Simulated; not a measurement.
A made-up structure of CBClF, doublet:

F1  (0.056, -0.152, 2.095)
B2  (-0.016, 0.042, -0.587)
C3  (0.020, -0.054, 0.749)
Cl4  (-0.066, 0.177, -2.441)
(Å)

It is relaxed with PBE-D4/def2-SVP and then PBE0-D4/def2-TZVP. Atoms count as bonded within 1.22 times the sum of their covalent radii (H–H: 0.88 Å). The end point is not checked to be a true minimum.

Question: Does its bonding change? (Judge from chemistry; the calculation decides.)

Answer: By the calculation: No: no bond forms or breaks.

Where it ends: The first stage lowers the energy by 0.37 eV in 5 steps. It ends as CBClF ([F][C][B][Cl]):
```xyz
4
angstrom
F 0.0535 -0.1445 1.9913
B -0.0163 0.0440 -0.6072
C 0.0193 -0.0523 0.7217
Cl -0.0616 0.1662 -2.2896
```

Labels in which every atom is bracketed show which atoms are joined, not bond orders.

For scale, one of the runs: PBE0-D4/def2-TZVP relaxation, 130 basis functions, launched by `dft run in.yaml --threads 2 --pin off --events-out ev --progress --plain --max-ram 4352MiB`. Hardware: 2 CPU threads of an Arm Neoverse N1, shared host. Wall time about 9 min.
